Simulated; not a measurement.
A set of 12 reactions (isomerisation), with CCSD(T)/CBS values in kJ/mol:

| reaction | ΔE |
| --- | --- |
| `C#C[Se]C` → `C#CC[SeH]` | -1.7 |
| `C[Si](N)(F)Cl` → `FCN[SiH2]Cl` | 301.2 |
| `OCCO[SiH3]` → `C[Si](C)(O)O` | -334.6 |
| `F[SiH2]C[TeH]` → `FC([SiH3])[TeH]` | 253.3 |
| `CC(=N)O` → `C/C=N/O` | 173.3 |
| `C[Si](O)([AlH2])S` → `C[SiH](S)[AlH][OH]` | -30.1 |
| `C=N[SiH](C)Cl` → `C/C=N\[SiH2]Cl` | 34.9 |
| `O[CH](Cl)[GeH3]` → `C[O][GeH2][Cl]` | -165.2 |
| `C[O][Ge]([CH3])([NH2])[F]` → `C[NH][GeH]([F])[O]C` | 89.3 |
| `BCC[SiH2]C` → `CCB(C)[SiH3]` | 0.3 |
| `FC1CC1` → `C=C(C)F` | -57.4 |
| `CCN1BC1` → `BNC(=C)C` | -121.7 |

Computed with an electronic-structure code on PBE0-D4/def2-TZVP structures; ΔE is electronic, products minus reactants. CCSD(T)/CBS adds triple-zeta CCSD(T) − MP2 to the extrapolated MP2 energy (def2 sets, frozen cores). Double bonds are as drawn, so ΔE can hold a change between cis and trans. Functionals use def2-TZVPP. B3LYP here is the variant with VWN-RPA as its local correlation; programs differ in this. Elements past krypton have def2 core potentials. For Ge, Se, Te outer-core shells are correlated without core-valence functions, which leaves a few kJ/mol of doubt a bond. Scalar relativity is left out up to krypton. Each species was taken in one conformer, which may not be the lowest. Close contacts that the SMILES don't draw, and that count in the energies: S···Al 2.50 Å in `C[Si](O)([AlH2])S`; Al···S 2.63 Å in `C[SiH](S)[AlH][OH]`.

(1) Give the mean, mean absolute and largest difference (level minus CCSD(T)/CBS, kJ/mol) for: PBE-D4, r2SCAN-D4, PBE0-D4, B3LYP-D4, ωB97M-V, B2PLYP, PBE, PBE0, B3LYP, CCSD/def2-TZVPP, CCSD(T)/def2-TZVPP, HF/def2-QZVPP, MP2/def2-QZVPP, HF/CBS(def2). (Estimate.)

The largest T1 diagnostic in the set is 0.013, for `C/C=N/O` (customary mark 0.02).

CCSD(T)/CBS is a level of theory with its own doubt, and the functionals carry their triple-zeta basis error, so these figures describe this set and don't rank the functionals.

Results:

(1) The program gave:
| level | mean | mean absolute | largest |
| --- | --- | --- | --- |
| PBE-D4 | -2.9 | 11.8 | -27.6 |
| r2SCAN-D4 | -1.2 | 3.3 | -10.8 |
| PBE0-D4 | -0.3 | 7.6 | -14.7 |
| B3LYP-D4 | -3.9 | 6.3 | -13.6 |
| ωB97M-V | 0.7 | 3.4 | -7.3 |
| B2PLYP | -2.0 | 3.5 | -8.1 |
| PBE | -3.1 | 12.2 | -27.7 |
| PBE0 | -0.5 | 8.0 | -15.3 |
| B3LYP | -4.3 | 7.0 | -17.0 |
| CCSD/def2-TZVPP | -0.3 | 2.6 | 8.6 |
| CCSD(T)/def2-TZVPP | -0.6 | 2.4 | 8.1 |
| HF/def2-QZVPP | -2.4 | 12.6 | -34.9 |
| MP2/def2-QZVPP | 3.3 | 6.8 | -12.4 |
| HF/CBS(def2) | -2.3 | 12.6 | -35.1 |

Wall times of runs on species here (8 to 16 atoms): PBE-D4/def2-TZVPP single point (24 runs), 0.85 to 4 s each on 2 to 4 threads, plus one NVIDIA H100 GPU for 2 of the runs; r2SCAN-D4/def2-TZVPP single point (24 runs), 1.4 to 7 s each on 2 to 4 threads, plus one NVIDIA H100 GPU for 2 of the runs; MP2/def2-QZVPP single point (24 runs), 4.5 to 49 s each on 2 to 4 threads, plus one NVIDIA H100 GPU for 2 of the runs; CCSD(T)/def2-TZVPP single point (24 runs), 6 s to 15 min each on 2 to 4 threads, plus one NVIDIA H100 GPU for 2 of the runs. They ran on various AMD EPYC, Arm Neoverse and Intel Xeon processors (where recorded). Some hosts and some GPUs were shared with other jobs. The program was a development build.
